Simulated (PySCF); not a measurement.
# Ag(CO)(OMe): 2 charge schemes on one density

Compound: Ag(CO)(OMe), C2H3AgO2 (singlet state).
Structure used (PBE0-D3(BJ)/def2-SVP), in Å, numbered top down from 1:
```xyz
8
C2H3AgO2 angstrom
Ag    -0.193   -0.751    1.036
C     -0.433   -1.022    2.961
O     -0.569   -1.136    4.076
O      0.041   -0.555   -0.894
C      0.241    0.604   -1.615
H     -0.575    1.352   -1.505
H      0.302    0.373   -2.698
H      1.186    1.134   -1.360
```

Density: PBE0/pcSseg-1 (def2-TZVP on Ag) (PySCF); schemes: Mulliken and ESP-fitted. Geometry: PBE0-D3(BJ)/def2-SVP; no solvent, vibrations or thermal averaging. Atoms past krypton carry effective core potentials; spin–orbit coupling is left out.

Problem. For which atoms does the sign change between the 2 schemes (beyond +0.03 e in one, beyond −0.03 e in another)?

Solution. For none.

Problem. Do the Mulliken and ESP-fitted schemes agree on where the charge is highest?

Solution. The schemes don't all agree: Mulliken C2 (+0.356); ESP-fitted Ag1 (+0.275).

Problem. Which atoms carry the lowest charge in the Mulliken and ESP-fitted schemes?

Solution. All schemes agree: Mulliken O4 (-0.729); ESP-fitted O4 (-0.489).

Problem. What partial charge does each atom carry?

Solution. In e:

```
atom                 environment  Mulliken  ESP-fitted
 Ag1    silver bonded to C and O    +0.280      +0.275
  C2   carbon bonded to Ag and O    +0.356      +0.206
  O3          oxygen bonded to C    -0.143      -0.084
  O4   oxygen bonded to Ag and C    -0.729      -0.489
  C5  carbon bonded to O and 3 H    +0.006      -0.037
  H6              hydrogen on C5    +0.072      +0.038
  H7              hydrogen on C5    +0.086      +0.053
  H8              hydrogen on C5    +0.072      +0.038
```

Mean size of the charges over all atoms: Mulliken 0.218 e, ESP-fitted 0.153 e. Each set sums to the total charge, 0, to within 0.001 e. The Mulliken scheme gives each basis function's population to the atom it is centred on and halves the overlap population of two atoms between them.

Problem. How many electrons does the ESP-fitted scheme count on C2?

Solution. Z − q = 6 − (+0.206) = 5.794.

Problem. Sum the charges by element, for elements with more than one atom.

Solution. 
```csv
element,atoms,Mulliken,ESP-fitted
C,2,+0.363,+0.169
O,2,-0.872,-0.573
H,3,+0.229,+0.129
```

The PBE0/pcSseg-1 Ag:def2-TZVP NMR shielding run behind this (8 atoms in its input) took 6.5 s on one thread (processor not recorded).
